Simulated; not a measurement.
Ti2+, 20 electrons, occupied as [Ar] 3d2.

Method: scalar-relativistic Kohn-Sham, PBEsol, spin-polarised, spherical densities, finite nucleus; open shells are filled with parallel spins first; Fermi nuclear charge, rms radius 3.5921 fm; computed with a radial shooting solver on a logarithmic mesh with Libxc functionals.

Energy parts (hartree):
total: -851.86530
kinetic: 858.95251
electron-nucleus: -2014.80306
Hartree: 344.63566
exchange-correlation: -40.65041

Orbitals (lengths in bohr, moments of r in powers of bohr; <r^-3> diverges for s and p1/2; r(max) is where P^2 peaks; r(90%) holds 90 % of the orbital's charge):
orbital,occ.,eigenvalue (hartree),<r>,<r^-3>,r(90%),r(max)
1s down,1,-179.2959,0.06964,-,0.124,0.04559
1s up,1,-179.2954,0.06964,-,0.124,0.04559
2s up,1,-20.29189,0.3254,-,0.506,0.2691
2s down,1,-20.26941,0.3251,-,0.505,0.2690
2p up,3,-16.89825,0.2902,264.1,0.477,0.2196
2p down,3,-16.88094,0.2899,264.6,0.477,0.2195
3s up,1,-2.90664,1.008,-,1.51,0.8702
3s down,1,-2.83718,1.008,-,1.51,0.8701
3p up,3,-2.03627,1.084,30.46,1.67,0.9026
3p down,3,-1.96678,1.084,30.40,1.67,0.9024
3d up,2,-0.74866,1.416,2.170,2.40,0.9722
3d down,0,-0.68111,1.436,2.142,2.45,0.9740

The highest occupied level is 3d up at -20.372 eV. The density falls to 0.001 e/bohr^3 at r = 3.13 bohr. The electron density at the nucleus is 8517 e/bohr^3 (large components only). For comparison, the ionisation energy in NIST's Atomic Spectra Database is 27.492 eV (measured). In exact Kohn-Sham theory the highest level is minus the ionisation energy, but local and semilocal functionals leave it too shallow, through self-interaction and a potential that decays too fast; potentials with the right tail come closer. Spin moment in Bohr magnetons: 2. Summed over all electrons, <r^2> = 16.62 bohr^2, which gives a Langevin (diamagnetic) susceptibility term of -13.2 x 10^-6 cm^3/mol. The spin density at the nucleus is -0.5314 e/bohr^3 (1s -0.0006, 2s -0.6050, 3s 0.0743).

The run behind this needed 0.14 s of wall time on one thread (processor not recorded).
